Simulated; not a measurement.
Results of a calculation; reference values are marked as such.
Cf59+, configuration [Kr] 4d3.

Code: a radial shooting solver on a logarithmic mesh with Libxc functionals. Model: Dirac Kohn-Sham, PBE, spin-unpolarised, spherical densities, point nucleus; open shells fill j = l - 1/2 first.

Energy parts (eV):
part                       energy
total                  -825363.79
kinetic                1074638.36
electron-nucleus      -2038920.92
Hartree                 149811.92
exchange-correlation    -10893.14

Orbitals (lengths in bohr, moments of r in powers of bohr; r(max) is where P^2 peaks):
orbital	occ.	eigenvalue (eV)	r(max)
1s1/2	2	-138834.1	0.007182
2s1/2	2	-29292.54	0.04387
2p1/2	2	-28407.23	0.03073
2p3/2	4	-23127.86	0.04048
3s1/2	2	-9929.909	0.1237
3p1/2	2	-9541.886	0.1141
3p3/2	4	-8269.009	0.1328
3d3/2	4	-7694.632	0.1014
3d5/2	6	-7444.188	0.1063
4s1/2	2	-4647.292	0.2632
4p1/2	2	-4473.588	0.2574
4p3/2	4	-4048.515	0.2870
4d3/2	3	-3793.615	0.2697
4d5/2	0	-3709.206	0.2774

The highest occupied level is 4d3/2 at -3793.6 eV. For comparison, the ionisation energy in NIST's Atomic Spectra Database is 3828 eV (theoretical). In exact Kohn-Sham theory the highest level is minus the ionisation energy, but local and semilocal functionals leave it too shallow, through self-interaction and a potential that decays too fast; potentials with the right tail come closer. The density falls to 0.001 e/bohr^3 at r = 0.77 bohr.

Beside tabulated values, note that spin-unpolarised runs miss the spin-polarisation part of the exchange energy of open shells.

The calculation behind this needed 4.4 s on one thread (processor not recorded).
